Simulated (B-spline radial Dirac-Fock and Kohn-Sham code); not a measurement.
**Pu: non-radiative channels of the 4p1/2 vacancy**

System: the free plutonium atom, configuration [Rn] 5f6 7s2.

Calculated with a B-spline atomic structure program, using a relativistic independent-particle model: LDA orbitals of the hole state, radiative multipoles to third order, Auger rates from the Coulomb interaction with a continuum orbital, Dirac-Fock energies. Kinetic energies are configuration averages from the vacuum level; the two-hole energies are estimated from single-hole states.

```tsv
transition	kinetic energy (eV)	width (meV)	share (%)
N2-N3O3	16.27	401	3.1
N2-N4N6	66.96	1030	7.8
N2-N4N7	75.76	2740	20.9
N2-N5N6	111.8	782	6.0
N2-N3O4	123.5	246	1.9
N2-N5N7	126.6	218	1.7
N2-N3O5	133.5	369	2.8
N2-N4O1	157.6	732	5.6
N2-N4O2	229.3	598	4.6
N2-N5O2	276.7	490	3.7
N2-N4O3	293.3	711	5.4
N2-N4O4	401.6	385	2.9
N2-N4O5	410.8	556	4.2
N2-N6O2	644.0	407	3.1
N2-N7O2	655.9	623	4.8
N2-N7O4	828.1	269	2.1
```

Coster-Kronig rates are the weakest part of this model and often come out 1.5 to 2.5 times too large. Super-Coster-Kronig decay this fast strains the one-particle picture, and such widths tend to come out too large. The listed channels hold 81 % of the non-radiative rate. Summed by principal shells, of 13.1 eV in all: NNO 52.1 %, NNN 38.4 %, NNP 5.4 %, NOO 3.3 %, NOP 0.6 %, NNQ 0.2 %.
